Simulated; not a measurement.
Q: Name a neutral molecule of B, C, N, O, S and H with HOMO energy (B3LYP/def2-TZVPP) between -8.25 and -7.95 eV and ideal-gas entropy at 298 K and 1 bar (rigid rotor, harmonic PBE0-D4/def2-TZVP) between 299 and 315 J/(mol·K) (PBE0-D4/def2-TZVP geometry).

A: `SB1N=CO1` (-8.11 eV, 304 J/(mol·K)). Other molecules can fit too; these were computed, each in one conformer that needn't be the lowest.

B3LYP here is the variant with VWN-RPA as its local correlation; programs differ in this.

Wall time of a run on this molecule: PBE0-D4/def2-TZVP vibrational analysis, 1.8 min. It ran on 2 threads of Arm Neoverse V1. Shared host; development build.
